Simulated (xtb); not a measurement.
H8N2Si2, SMILES `N[SiH2][SiH2]N` (charge 0, multiplicity 1), GFN2-xTB (xtb 6.7.1). The run did not converge; its last values are not results.

```
xtb start.xyz --ohess tight --gfn 2 --chrg 0 --uhf 0 --iterations 400

# start.xyz
12

N     -1.984033    -0.765478     0.287748
Si    -0.831510     0.066684     1.237853
Si     1.091144     0.618215    -0.028302
N      1.350612    -0.496957    -1.298170
H     -2.269263    -0.190081    -0.500025
H     -1.545539    -1.594705    -0.110118
H     -1.487296     1.293602     1.745965
H     -0.472011    -0.846146     2.347141
H      2.323427     0.646388     0.791041
H      0.902510     1.915070    -0.717103
H      2.256344    -0.305947    -1.721873
H      0.665616    -0.340644    -2.034156
```

The last lines of the output:

```
       1     32.18    -1.69661 ( 14.64%)    -1.18625 ( 85.36%)    -1.26097
       2    110.77    -0.97060 ( 96.01%)    -0.82066 (  3.99%)    -0.96463
       3    172.23    -0.71885 ( 99.29%)    -0.69000 (  0.71%)    -0.71865
       4    206.31    -0.61899 ( 99.66%)    -0.63654 (  0.34%)    -0.61905
       5    229.32    -0.56178 ( 99.77%)    -0.60522 (  0.23%)    -0.56188
   ------------------------------------------------------------------------

   temp. (K)  partition function   enthalpy   heat capacity  entropy
                                   cal/mol     cal/K/mol   cal/K/mol   J/K/mol
 298.15  VIB   162.                 3402.003     22.323     20.040
         ROT  0.147E+06              888.752      2.981     26.629
         INT  0.239E+08             4290.755     25.304     46.669
         TR   0.857E+27             1481.254      4.968     39.460
         TOT                        5772.0094    30.2722    86.1285   360.3616

       T/K    H(0)-H(T)+PV         H(T)/Eh          T*S/Eh         G(T)/Eh
   ------------------------------------------------------------------------
    298.15    0.919828E-02    0.922372E-01    0.409224E-01    0.513148E-01
   ------------------------------------------------------------------------

         :::::::::::::::::::::::::::::::::::::::::::::::::::::
         ::                  THERMODYNAMIC                  ::
         :::::::::::::::::::::::::::::::::::::::::::::::::::::
         :: total free energy         -13.343527539535 Eh   ::
         ::.................................................::
         :: total energy              -13.394842305146 Eh   ::
         :: zero point energy           0.083038907347 Eh   ::
         :: G(RRHO) w/o ZPVE           -0.031724141736 Eh   ::
         :: G(RRHO) contrib.            0.051314765611 Eh   ::
         :::::::::::::::::::::::::::::::::::::::::::::::::::::

optimized geometry written to: xtbopt.xyz

           -------------------------------------------------
          | TOTAL ENERGY              -13.394842305146 Eh   |
          | TOTAL ENTHALPY            -13.302605115294 Eh   |
          | TOTAL FREE ENERGY         -13.343527539535 Eh   |
          | GRADIENT NORM               0.001550511836 Eh/α |
          | HOMO-LUMO GAP               4.314198553498 eV   |
           -------------------------------------------------

------------------------------------------------------------------------
```
